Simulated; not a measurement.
`[CH3][Hf]([Cl])([Cl])[Cl]` + `CC(C)N` → `CC(C)[NH][Hf]([Cl])([Cl])[Cl]` + CH₄ at 400 K and 1 bar (ligand exchange at the Hf–C bond).

Program: an electronic-structure code. Geometries: PBE0-D4/def2-TZVP. ΔE: electronic, gas phase. CCSD(T)/CBS is the MP2 limit (def2-TZVPP, def2-QZVPP) plus CCSD(T) − MP2 in def2-TZVPP, frozen cores. This one scheme is used for every species. def2 core potentials past Kr. For Hf outer-core shells are correlated without core-valence functions, which leaves a few kJ/mol of doubt a bond. One conformer a species, not always the lowest.

| species | CCSD(T)/CBS energy (Eh) | H − E (kJ/mol) | S (J/(mol·K)) |
| --- | --- | --- | --- |
| `[CH3][Hf]([Cl])([Cl])[Cl]` | -1467.33267 | 137.3 | 436.2 |
| `CC(C)N` | -174.28253 | 345.1 | 329.2 |
| `CC(C)[NH][Hf]([Cl])([Cl])[Cl]` | -1601.20172 | 352.4 | 544.4 |
| CH₄ | -40.46206 | 131.3 | 197.2 |

H − E and S are ideal-gas, rigid-rotor, harmonic terms from PBE0-D4/def2-TZVP, for one conformer and one mirror image of each species. 1 Eh = 2625.50 kJ/mol, R = 8.31446 J/(mol·K).

Problem. By hand: ΔE, ΔH, ΔS and ΔG.

Solution. ΔE = (-1601.20172) + (-40.46206) − (-1467.33267) − (-174.28253) = -0.04858 Eh = -127.5 kJ/mol. Δ(H − E) = 352.4 + 131.3 − 137.3 − 345.1 = 1.3, so ΔH = -126.2 kJ/mol. ΔS = 544.4 + 197.2 − 436.2 − 329.2 = -23.8 J/(mol·K). ΔG = -126.2 − 400 × (-23.8)/1000 = -116.7 kJ/mol.

Problem. By hand: the equilibrium constant, and the temperature at which ΔG would vanish if ΔH and ΔS stayed fixed.

Solution. log₁₀ K = −ΔG/(RT ln 10) = 15.2. ΔG = 0 at ΔH/ΔS = 5303 K, far beyond where these terms or the molecules hold.

ΔH outweighs TΔS. A doubt of 5 kJ/mol in ΔE shifts log₁₀ K by 0.7 here. Other conformers and mirror images would add mixing entropy, several J/(mol·K) or more a flexible species. Modes under 60 cm⁻¹, often nearly free rotors, make the harmonic entropy too high. These are equilibria of isolated gas molecules and say nothing of rates. Largest T1 diagnostic: 0.013 (customary marks: 0.02 for closed shells, 0.045 for open ones).

Wall-clock times of runs on species here (5 to 16 atoms): PBE0-D4/def2-TZVPP single point (4 runs), 0.25 to 10 s each on 2 to 5 threads, plus one NVIDIA H100 GPU for one of the runs; PBE0-D4/def2-TZVP vibrational analysis (4 runs), 1.7 s to 3.8 min each on 2 to 5 threads, plus one NVIDIA H100 GPU for one of the runs. They ran on various AMD EPYC and Arm Neoverse processors (where recorded). Some hosts and some GPUs were shared, so the times are rough. The program was a development build.
